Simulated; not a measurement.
U41+, 51 electrons, occupied as [Kr] 4d10 4f4 6s1 (not the ground configuration). All-electron calculation, scalar-relativistic Kohn-Sham, BLYP, spin-unpolarised, spherical densities, finite nucleus; Fermi nuclear charge, rms radius 5.8571 fm. Program: a radial shooting solver on a logarithmic mesh with Libxc functionals.

Normalised radial functions P(r) = r R(r), r in bohr:

r               6s
0.0006267   0.0976
0.0009349   0.1270
0.001406    0.1628
0.002097    0.2015
0.003154    0.2385
0.004705    0.2597
0.007075    0.2430
0.01056     0.1590
0.01587    -0.0178
0.02368    -0.2483
0.03561    -0.3887
0.05312    -0.1960
0.07989     0.3317
0.1192      0.4901
0.1778     -0.2957
0.2674     -0.6074
0.3989      0.7080
0.5998      0.2249
0.8948     -1.3995
1.346      -0.5038
2.007      -0.0193

6s: eigenvalue -981.73 eV, 5 radial nodes at r = 0.0154, 0.0627, 0.158, 0.328, 0.626 bohr, <r> = 0.871 bohr, 90 % of the charge inside 1.19 bohr.

Run time: the run behind this took 0.17 s of wall time on one thread (processor not recorded).
